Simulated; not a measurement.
Reactions of CH6AlBN2, SMILES `C=N[BH][AlH][NH2]`.

Computed with an electronic-structure code on PBE0-D4/def2-TZVP structures; ΔE is electronic, products minus reactants. CCSD(T)/CBS adds triple-zeta CCSD(T) − MP2 to the extrapolated MP2 energy (def2 sets, frozen cores). This one scheme is used for every species. DFT in def2-TZVPP. For Br, Ga, Se outer-core shells are correlated without core-valence functions, which leaves a few kJ/mol of doubt a bond. Scalar relativity is left out up to krypton. Each species was taken in one conformer, which may not be the lowest.

| reaction | MP2/CBS(def2) (eV) | PBE0-D4 (eV) | ωB97M-V (eV) | r2SCAN-D4 (eV) |
| --- | --- | --- | --- | --- |
| `C=N[BH][AlH][NH2]` + HBr → `[NH2][AlH][Br]` + `BN=C` | -2.02 | -1.81 | -1.94 | -1.86 |
| `C=N[BH][AlH][NH2]` + `O[SiH2][SiH3]` → `[NH2][AlH][O][SiH2][SiH3]` + `BN=C` | -1.93 | -1.70 | -1.89 | -1.79 |
| `C=N[BH][AlH][NH2]` + SiH₄ → `C=NB[SiH3]` + `[NH2][AlH2]` | -0.08 | -0.07 | -0.09 | -0.05 |
| `C=N[BH][AlH][NH2]` + `N=C[SiH3]` → `N=[CH][AlH][NH2]` + `C=NB[SiH3]` | -0.15 | -0.12 | -0.16 | -0.12 |
| `C=N[BH][AlH][NH2]` + `C#CNC` → `C[NH][AlH][NH2]` + `C#CBN=C` | -2.07 | -1.69 | -1.92 | -1.79 |
| `C=N[BH][AlH][NH2]` + `CO[SiH3]` → `C=NB[SiH3]` + `C[O][AlH][NH2]` | -0.57 | -0.57 | -0.57 | -0.58 |
| `C=N[BH][AlH][NH2]` + `CNC[SeH]` → `C=NB[SeH]` + `CN[CH2][AlH][NH2]` | -1.11 | -0.97 | -1.07 | -0.98 |
| `C=N[BH][AlH][NH2]` + `[F][GaH2]` → `C=NBF` + `[NH2][AlH][GaH2]` | -0.48 | -0.50 | -0.54 | -0.39 |
| `C=N[BH][AlH][NH2]` + `BS` → `B[S][AlH][NH2]` + `BN=C` | -1.31 | -1.12 | -1.22 | -1.13 |

Give the CCSD(T)/CBS values in the same order. (Estimate.)

The calculation gave: -1.91, -1.86, -0.07, -0.14, -1.98, -0.56, -1.02, -0.51, -1.21 eV.

Largest T1 diagnostic: 0.017, for `C=N[BH][AlH][NH2]`.

Wall-clock times of runs on species here (2 to 14 atoms): PBE0-D4/def2-TZVPP single point (24 runs), 0.45 to 6 s each; B97M-V/def2-TZVPP single point (21 runs), 1.4 to 17 s each; PBE0-D4/def2-TZVP relaxation (24 runs), 2 to 83 s each; PBE0-D4/def2-TZVP vibrational analysis (20 runs), 3.5 s to 3.9 min each. They ran on 2 to 4 threads of various AMD EPYC, Arm Neoverse and Intel Xeon processors (where recorded). Some hosts were shared, so the times are rough. The program was a development build.
